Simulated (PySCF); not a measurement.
**Core levels of `InChI=1S/CH8AsB/c1-3-2/h3H2,1-2H3`**

Bonds (- single, = double, # triple, : aromatic): C1-B2 1.608 Å, B2-As3 2.090 Å. C1 carries H4, H5, H6; B2 carries H7, H8; As3 carries H9, H10, H11. Formal charges: B2 -1, As3 +1.

Calculated values (PySCF integrals, density fitting): core levels, PBE0/pcJ-1 (dyall-v2z on As), gas phase, finite nuclei, PBE0-D3(BJ)/def2-SVP geometry.

Spinor energies are not binding energies: they lack relaxation and carry the functional's self-interaction error, while the splittings of deep shells compare well with spectra.

**Question.** List the spinor energies −ε of As3 between 25 eV and 9 keV with their spin–orbit splittings (two-component X2C with spin–orbit coupling (screened-nuclear two-electron part)).

**Answer.** 
| shell | −ε (eV) | splitting (eV) |
| --- | --- | --- |
| 2s | 1507.6 |  |
| 2p1/2 | 1345.4 | 36.44 |
| 2p3/2 | 1308.9 |  |
| 3s | 199.66 |  |
| 3p1/2 | 144.75 | 5.10 |
| 3p3/2 | 139.65 |  |
| 3d3/2 | 45.75 | 0.73 |
| 3d5/2 | 45.02 |  |

**Question.** What binding energies does ΔSCF with one localised hole give?

**Answer.** 
| atom | line | binding energy (eV) | −ε less binding energy (eV) | partner line (eV) |
| --- | --- | --- | --- | --- |
| As3 | 3d5/2 | 49.87 | -4.85 | 3d3/2 50.60 |

−ε falls short of the binding energy where the functional's self-interaction lifts the orbital by more than relaxation lowers the ion. The partner line adds the orbital splitting. Absolute values are off by a few eV, shifts between compounds are better.

Timing: the PySCF run behind this (11 atoms in its input) took 49 s on one thread of Arm Neoverse V2, with a peak memory of 1 GiB. The host was shared, so the time is rough.
